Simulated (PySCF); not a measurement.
# Correlation energy of No³⁺ (nobelium, charge +3)

[Rn] 5f13, 2F determinant. All numbers are calculated (PySCF 2.14, scalar relativity by spin-free X2C-1e, in cc-pVDZ-X2C (9s8p6d4f1g, 100 functions)). Frozen: [Kr] 4d10 4f14; 39 electrons correlated.

MP2 pair energies summed by pair of shells (mhartree):

```
 pair   energy  share (%)
5f-5f  -398.98       33.2
5f-6p  -284.66       23.7
5d-5f  -164.94       13.7
6p-6p   -97.31        8.1
5f-6s   -50.74        4.2
5d-5d   -46.19        3.8
5d-6p   -42.71        3.6
5p-5f   -27.56        2.3
5p-5d   -21.49        1.8
6s-6p   -21.21        1.8
5d-6s   -18.47        1.5
5p-6p    -5.61        0.5
5p-5p    -5.02        0.4
5s-5f    -4.01        0.3
5s-5d    -3.87        0.3
6s-6s    -3.85        0.3
5p-6s    -2.64        0.2
5s-5p    -2.23        0.2
5s-6p    -0.38        0.0
5s-5s    -0.38        0.0
5s-6s    -0.18        0.0
```

Total MP2 correlation energy: -1202.4 mhartree.

Same-spin part -468.53 and opposite-spin part -733.91 mhartree; SCS-MP2 scales them by 1/3 and 6/5 to -1036.9 mhartree.

This basis was not built for core-valence correlation, so the inner-shell part is incomplete.
